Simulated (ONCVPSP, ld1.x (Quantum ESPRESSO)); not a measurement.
# Pseudopotentials across the periodic table

Generated with ld1.x 7.5 (TM, RRKJ, ultrasoft, PAW), atompaw 4.2 or ONCVPSP 4.0.1. The cutoff is in Ry: for ld1.x and atompaw files where the sum of valence levels is converged to 10 mRy in a Bessel basis, for ONCV files where the hardest occupied wave has 1 mHa per electron of residual kinetic energy. The error is the largest all-electron minus pseudo excitation energy over each file’s own test configurations (ionisations up to +4, promotions, holes and added fractions of an electron), all of which were solved. The labels leave out finer settings (local radius, basis sizes, second energies), which also bear on the numbers. Spin-polarised tests are not counted. The rows are a selection from randomly drawn settings: files with unsolved tests, undetermined cutoffs or missed reference levels are left out.

A true bound ghost makes a file unfit for plane-wave use even where its test errors are small: the radial tests pick states by their node count and pass the ghost by.

| element | potential | cutoff (Ry) | largest error (meV) | bound ghosts |
| --- | --- | --- | --- | --- |
| C | ONCV, PBE, scalar-relativistic, rc 1.00/1.85/1.75 (spd), local smoothed, core correction no, reference 2s2 2p2, qcut 7.1/8.1/6.1, projectors 2/3/2 | 40 | +411 | none |
| Ti | TM semilocal, revPBE, scalar-relativistic, rc 2.40/2.25/2.40 (spd), local s, core correction yes, reference 3d2 4s0 4p0 | 40 | -229 | none |
| Fe | ONCV, PBE, fully relativistic, rc 1.40/0.75/1.15 (spd), local smoothed, core correction yes, reference 3s2 3p6 3d6 4s2, qcut 7.2/9.4/14.7, projectors 2/2/2 | 166 | +2.7 | none |
| Se | ONCV, LDA (Perdew-Zunger), scalar-relativistic, rc 1.25/1.70 (sp), local smoothed, core correction yes, reference 4s2 4p4, qcut 4.3/5.7, projectors 2/2 | 199 | -49 | s |
| Eu | ONCV, PBEsol, scalar-relativistic, rc 2.05/2.05/3.25/3.20 (spdf), local smoothed, core correction yes, reference 5s2 5p6 5d1 6s1.5, qcut 7.7/5.3/4.7/3.6, projectors 3/1/2/2 | 31 | -260 | none |
| Am | ONCV, PBE, scalar-relativistic, rc 2.50/2.70/3.60/1.25 (spdf), local smoothed, core correction yes, reference 5f6 6s2 6p6 6d1 7s2, qcut 3.7/5.8/4.2/10.1, projectors 2/3/1/2 | 99 | -52 | s, p, d |

Question: Fill in the row for Pd: ONCV, PBE, fully relativistic, rc 1.55/1.40/1.35 (spd), local smoothed, core correction yes, reference 4s2 4p6 4d9, qcut 7.8/12.2/7.6, projectors 2/2/3.

Answer: cutoff 86 Ry, largest error -17 meV, bound ghosts: none.

Question: Fill in the row for Cf: ONCV, PBE, scalar-relativistic, rc 2.30/2.55/2.40/1.20 (spdf), local smoothed, core correction no, reference 5f10 6s2 6p6 7s2, qcut 6.5/5.5/3.5/16.8, projectors 2/2/2/2.

Answer: cutoff 173 Ry, largest error +52 meV, bound ghosts: s.

Time and hardware: 8 timed runs behind this took 2.4 to 10 s of wall time each (median 8.1 s), on one thread (processor not recorded).
